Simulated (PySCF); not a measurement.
PySCF input (M06-L/def2-TZVPD):

```python
from pyscf import gto, scf, dft

mol = gto.M(
    atom='''
    Si   -0.00000000   -0.00000000   -1.76183866
    C     0.00000000    0.00000000    0.00000000
    Si    0.00000000    0.00000000    1.76183866
    ''',
    basis='def2-tzvpd',
    charge=1,
    spin=1,
    symmetry='D2h',
    verbose=4,
)

mf = dft.UKS(mol, xc='m06l').density_fit(auxbasis='def2-universal-jkfit')
mf.grids.level = 4
mf.conv_tol = 1e-9
mf.max_cycle = 100
mf.max_memory = 1500
mf.kernel()
if not mf.converged:
    mf = mf.newton()
    mf.kernel(mf.make_rdm1())
mf.analyze()
```

End of the output:

```
Extra cycle  E= -616.642789671255  delta_E= 3.64e-12  |g|= 4.04e-06  |ddm|= 2.85e-05
converged SCF energy = -616.642789671255  <S^2> = 0.75592004  2S+1 = 2.0059113
**** SCF Summaries ****
Total Energy =                        -616.642789671255287
Nuclear Repulsion Energy =              79.894454186128485
One-electron Energy =                -1004.336202268631041
Two-electron Energy =                  307.798958411247270
Two-electron Coulomb Energy =          354.582204979327969
DFT Exchange-Correlation Energy =      -46.783246568080678
HOMO-LUMO gap [eV] =                     0.257877350109699
Wave-function symmetry = B1u
alpha occupancy for each irrep:     Ag  B1g  B2g  B3g   Au  B1u  B2u  B3u
                                     6    0    1    1    0    5    2    2
beta  occupancy for each irrep:     Ag  B1g  B2g  B3g   Au  B1u  B2u  B3u
                                     6    0    1    1    0    4    2    2
**** MO energy ****
alpha MO #1 (Ag #1), energy= -66.1034959100327 occ= 1
alpha MO #2 (B1u #1), energy= -66.1034883778364 occ= 1
alpha MO #3 (Ag #2), energy= -10.2755592873005 occ= 1
alpha MO #4 (Ag #3), energy= -5.51129485203086 occ= 1
alpha MO #5 (B1u #2), energy= -5.5112944025888 occ= 1
alpha MO #6 (B3g #1), energy= -3.82318838672726 occ= 1
alpha MO #7 (B2g #1), energy= -3.82318837934382 occ= 1
alpha MO #8 (B2u #1), energy= -3.82318324836672 occ= 1
alpha MO #9 (B3u #1), energy= -3.82318324097877 occ= 1
alpha MO #10 (B1u #3), energy= -3.81836744018838 occ= 1
alpha MO #11 (Ag #4), energy= -3.81836394044815 occ= 1
alpha MO #12 (Ag #5), energy= -0.828114900486423 occ= 1
alpha MO #13 (B1u #4), energy= -0.683198448396249 occ= 1
alpha MO #14 (Ag #6), energy= -0.541620387603722 occ= 1
alpha MO #15 (B1u #5), energy= -0.468856454014992 occ= 1
alpha MO #16 (B3u #2), energy= -0.443895798747681 occ= 1
alpha MO #17 (B2u #2), energy= -0.443895585349536 occ= 1
alpha MO #18 (B3g #2), energy= -0.335530702513967 occ= 0
alpha MO #19 (B2g #2), energy= -0.335530575958767 occ= 0
alpha MO #20 (B3u #3), energy= -0.250100227066611 occ= 0
alpha MO #21 (B2u #3), energy= -0.250100139853549 occ= 0
alpha MO #22 (Ag #7), energy= -0.165221320372549 occ= 0
alpha MO #23 (Ag #8), energy= -0.114648334445334 occ= 0
alpha MO #24 (B1u #6), energy= -0.112416733600949 occ= 0
alpha MO #25 (B1u #7), energy= -0.0852434084073277 occ= 0
alpha MO #26 (B1g #1), energy= -0.0712848970670935 occ= 0
alpha MO #27 (Ag #9), energy= -0.0712844249876774 occ= 0
alpha MO #28 (B3g #3), energy= -0.0372085619740981 occ= 0
alpha MO #29 (B2g #3), energy= -0.0372085204503323 occ= 0
alpha MO #30 (Ag #10), energy= -0.0367326046771836 occ= 0
alpha MO #31 (Au #1), energy= -0.033448599986923 occ= 0
alpha MO #32 (B1u #8), energy= -0.0334480939765047 occ= 0
alpha MO #33 (B3u #4), energy= -0.0123031441947807 occ= 0
alpha MO #34 (B2u #4), energy= -0.0123030945541664 occ= 0
alpha MO #35 (B1u #9), energy= 0.0250910039308732 occ= 0
alpha MO #36 (B2u #5), energy= 0.037328595471771 occ= 0
alpha MO #37 (B3u #5), energy= 0.0373286104769237 occ= 0
alpha MO #38 (Ag #11), energy= 0.0377991592723426 occ= 0
alpha MO #39 (B3g #4), energy= 0.0767243472016279 occ= 0
alpha MO #40 (B2g #4), energy= 0.0767244027181286 occ= 0
alpha MO #41 (B1g #2), energy= 0.0821149262015774 occ= 0
alpha MO #42 (Ag #12), energy= 0.0821156998159225 occ= 0
alpha MO #43 (B3g #5), energy= 0.104583245494672 occ= 0
alpha MO #44 (B2g #5), energy= 0.104583254939201 occ= 0
alpha MO #45 (Ag #13), energy= 0.112380016646966 occ= 0
alpha MO #46 (Au #2), energy= 0.134715036952144 occ= 0
alpha MO #47 (B1u #10), energy= 0.134716203517302 occ= 0
alpha MO #48 (Ag #14), energy= 0.150756120745505 occ= 0
alpha MO #49 (B1g #3), energy= 0.17328662132511 occ= 0
alpha MO #50 (Ag #15), energy= 0.173287126856557 occ= 0
alpha MO #51 (B1u #11), energy= 0.18417352421922 occ= 0
alpha MO #52 (B3u #6), energy= 0.207788907407102 occ= 0
alpha MO #53 (B2u #6), energy= 0.207788976813188 occ= 0
alpha MO #54 (B1u #12), energy= 0.252929530374599 occ= 0
alpha MO #55 (B2u #7), energy= 0.290585404402869 occ= 0
alpha MO #56 (B3u #7), energy= 0.290585482202173 occ= 0
alpha MO #57 (Ag #16), energy= 0.322139707386512 occ= 0
alpha MO #58 (B1u #13), energy= 0.394030714131734 occ= 0
alpha MO #59 (Ag #17), energy= 0.427043943751158 occ= 0
alpha MO #60 (B3g #6), energy= 0.439363284291714 occ= 0
alpha MO #61 (B2g #6), energy= 0.439363381139548 occ= 0
alpha MO #62 (Ag #18), energy= 0.568550294022117 occ= 0
alpha MO #63 (B1u #14), energy= 0.584983756976474 occ= 0
alpha MO #64 (B3g #7), energy= 0.674437015625857 occ= 0
alpha MO #65 (B2g #7), energy= 0.674437077261739 occ= 0
alpha MO #66 (B1g #4), energy= 0.702576523924311 occ= 0
alpha MO #67 (Ag #19), energy= 0.702578438964423 occ= 0
alpha MO #68 (Ag #20), energy= 0.796671208384343 occ= 0
alpha MO #69 (Au #3), energy= 0.810130320814294 occ= 0
alpha MO #70 (B1u #15), energy= 0.810132892698592 occ= 0
alpha MO #71 (B2u #8), energy= 0.818097417621768 occ= 0
alpha MO #72 (B3u #8), energy= 0.818097417607768 occ= 0
alpha MO #73 (B2g #8), energy= 0.822208281427757 occ= 0
alpha MO #74 (B3g #8), energy= 0.822208281447896 occ= 0
alpha MO #75 (B2u #9), energy= 0.833843456557457 occ= 0
alpha MO #76 (B3u #9), energy= 0.833843494074597 occ= 0
alpha MO #77 (B1g #5), energy= 0.838822380312373 occ= 0
alpha MO #78 (Ag #21), energy= 0.83882684522289 occ= 0
alpha MO #79 (Au #4), energy= 0.849152689178792 occ= 0
alpha MO #80 (B1u #16), energy= 0.849156277751044 occ= 0
alpha MO #81 (B1u #17), energy= 0.913720609272097 occ= 0
alpha MO #82 (B2g #9), energy= 0.919849991006076 occ= 0
alpha MO #83 (B3g #9), energy= 0.919850025799214 occ= 0
alpha MO #84 (B3u #10), energy= 0.978199980132829 occ= 0
alpha MO #85 (B2u #10), energy= 0.978200026113435 occ= 0
alpha MO #86 (B1g #6), energy= 1.08809013428082 occ= 0
alpha MO #87 (Ag #22), energy= 1.08809251301319 occ= 0
alpha MO #88 (Ag #23), energy= 1.18435314146596 occ= 0
alpha MO #89 (B2u #11), energy= 1.27378310739007 occ= 0
alpha MO #90 (B3u #11), energy= 1.27378311779026 occ= 0
alpha MO #91 (B2g #10), energy= 1.2806097555962 occ= 0
alpha MO #92 (B3g #10), energy= 1.28060987162344 occ= 0
alpha MO #93 (B1u #18), energy= 1.32322715272667 occ= 0
alpha MO #94 (Ag #24), energy= 1.47789474592807 occ= 0
alpha MO #95 (B1u #19), energy= 1.52818810630729 occ= 0
alpha MO #96 (Ag #25), energy= 1.59419111661383 occ= 0
alpha MO #97 (B2u #12), energy= 1.61497978397799 occ= 0
alpha MO #98 (B3u #12), energy= 1.61497994099823 occ= 0
alpha MO #99 (B3g #11), energy= 1.7314375293201 occ= 0
alpha MO #100 (B2g #11), energy= 1.73143756085811 occ= 0
alpha MO #101 (B1u #20), energy= 1.88577130474203 occ= 0
alpha MO #102 (Ag #26), energy= 2.31534064556253 occ= 0
[...]
```
